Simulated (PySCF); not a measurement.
A mixed set of molecules.

All values: wB97X-D/def2-SVPD (PySCF) at GFN2-xTB geometries, gas phase, one conformer each. Core orbitals are frozen in the response; Δα² is half the sum of the squared differences of the principal polarisabilities.

(1) Rank by HOMO–LUMO gap, lowest first.
A. `F[C@H]([SiH2][SiH2]F)OC`
B. `FC(C[SiH3])=C(F)F`
C. `COC(C)(C)C`
D. `PP1CCOCC1`
E. `CC(CCO)C`

(2) Rank by polarisability anisotropy Δα, highest first.
A. `[CH3:1][O:2][C@H:3]([F:4])[SiH2:5][SiH2:6][F:7]` with C1–O2–C3–F4 -67°, O2–C3–Si5–Si6 50°, C3–Si5–Si6–F7 180°
B. `[F:1][C:2]([F:3])=[C:4]([F:5])[CH2:6][SiH3:7]` with C2–C4–C6–Si7 108°
C. `C(C)(C)(OC)C`
D. `[PH2:1][P:2]1[CH2:3][CH2:4][O:5][CH2:6][CH2:7]1` with H–P1–P2–C3 86° and 178°, P1–P2–C3–C4 156°, P2–C3–C4–O5 -66°, C3–C4–O5–C6 66°, C4–O5–C6–C7 -66°
E. `[CH3:1][CH:2]([CH3:3])[CH2:4][CH2:5][OH:6]` with C1–C2–C4–C5 173°, C2–C4–C5–O6 -175°, C4–C5–O6–H 56°

(3) Rank by HOMO energy, lowest first.
A. `[C@@H](OC)(F)[SiH2][SiH2]F`
B. `CC(C)CCO`
C. `PP1CCOCC1`
D. `COC(C)(C)C`
E. `FC(F)=C(F)C[SiH3]`

Results:

(1) D (9.93 eV), B (10.81 eV), A (11.12 eV), C (11.50 eV), E (12.03 eV).

(2) D (5.02 Å³), B (3.78 Å³), A (2.23 Å³), E (1.93 Å³), C (1.06 Å³).

(3) A (-10.23 eV), B (-9.73 eV), D (-9.20 eV), E (-9.03 eV), C (-8.22 eV).

All values together:

```
                 SMILES     formula  μ (D)  HOMO (eV)  LUMO (eV)  α (Å³)  Δα (Å³)  electrons  α per electron (Å³)
             COC(C)(C)C      C5H12O   1.29      -9.20       2.30    9.91     1.06         50                0.198
      O=[P@@H](P)C1CCC1    C4H10OP2   4.31      -9.32       1.53   14.02     2.22         72                0.195
               CC(C)CCO      C5H12O   1.86      -9.73       2.30    9.95     1.93         50                0.199
CO[C@H](F)[SiH2][SiH2]F  C2H8F2OSi2   2.97     -10.23       0.88   12.47     2.23         74                0.168
      FC(F)=C(F)C[SiH3]    C3H5F3Si   2.14      -9.03       1.78    9.91     3.78         64                0.155
              PP1CCOCC1    C4H10OP2   0.63      -8.22       1.70   15.14     5.02         72                0.210
```

Conformers: `[O:1]=[P@@H:2]([PH2:3])[CH:4]1[CH2:5][CH2:6][CH2:7]1` with O1–P2–P3–H -57° and -150°, O1–P2–C4–C5 -76°, P2–C4–C5–C6 -105°, C4–C5–C6–C7 -10°, C5–C6–C7–C4 10°, P2–C4–C7–C6 102°; `[CH3:1][CH:2]([CH3:3])[CH2:4][CH2:5][OH:6]` with C1–C2–C4–C5 173°, C2–C4–C5–O6 -175°, C4–C5–O6–H 56°; `[CH3:1][O:2][C@H:3]([F:4])[SiH2:5][SiH2:6][F:7]` with C1–O2–C3–F4 -67°, O2–C3–Si5–Si6 50°, C3–Si5–Si6–F7 180°; `[F:1][C:2]([F:3])=[C:4]([F:5])[CH2:6][SiH3:7]` with C2–C4–C6–Si7 108°; `[PH2:1][P:2]1[CH2:3][CH2:4][O:5][CH2:6][CH2:7]1` with H–P1–P2–C3 86° and 178°, P1–P2–C3–C4 156°, P2–C3–C4–O5 -66°, C3–C4–O5–C6 66°, C4–O5–C6–C7 -66°.

**Question.** How closely does the mean polarisability follow the number of electrons in this set?

**Answer.** The correlation coefficient is 0.80; α per electron runs from 0.155 to 0.210 Å³.

Run times: 6 timed runs behind this (TDDFT wB97X-D/def2-SVPD; inputs of 12 to 18 atoms) took 47 to 82 s of wall time each (median 53 s), on one thread of various Arm Neoverse and Intel Xeon processors (where recorded). Some hosts were shared with other jobs.
